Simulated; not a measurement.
Results of a calculation; reference values are marked as such.
Li2+, configuration 2p1 (not the ground configuration). Level of theory: Dirac Kohn-Sham, SOGGA, spin-unpolarised, spherical densities, point nucleus; open shells fill j = l - 1/2 first (a radial shooting solver on a logarithmic mesh with Libxc functionals).

Normalised radial functions P(r) = r R(r) (large component), r in bohr:

```
   r/bohr * 2p1/2, o 2p3/2 (the largest magnitude, 0.756, reaches the edge; | marks zero, & curves that meet)
   0.0267 &
  0.03235 &
  0.03889 &
  0.04712 &
  0.05664 |&
  0.06808 |&
  0.08249 |&
  0.09915 | &
   0.1192 |  &
   0.1444 |   &
   0.1736 |    &
   0.2086 |      &
   0.2528 |         &
   0.3039 |            &
   0.3682 |                &
   0.4426 |                     &
    0.532 |                           &
   0.6446 |                                  &
   0.7748 |                                         &
   0.9314 |                                               &
    1.128 |                                                    &
    1.356 |                                                      &
     1.63 |                                                    &
    1.976 |                                              &
    2.375 |                                     &
    2.877 |                          &
    3.459 |                &
    4.157 |        &
    5.037 |   &
    6.055 |&
```

2p1/2: eigenvalue -23.912 eV, 0 radial nodes, <r> = 1.71 bohr, 90 % of the charge inside 2.75 bohr. 2p3/2 (empty): eigenvalue -23.909 eV, 0 radial nodes, <r> = 1.72 bohr, 90 % of the charge inside 2.75 bohr.

Time and hardware: the calculation behind this needed 0.03 s (wall time) on one thread (processor not recorded).
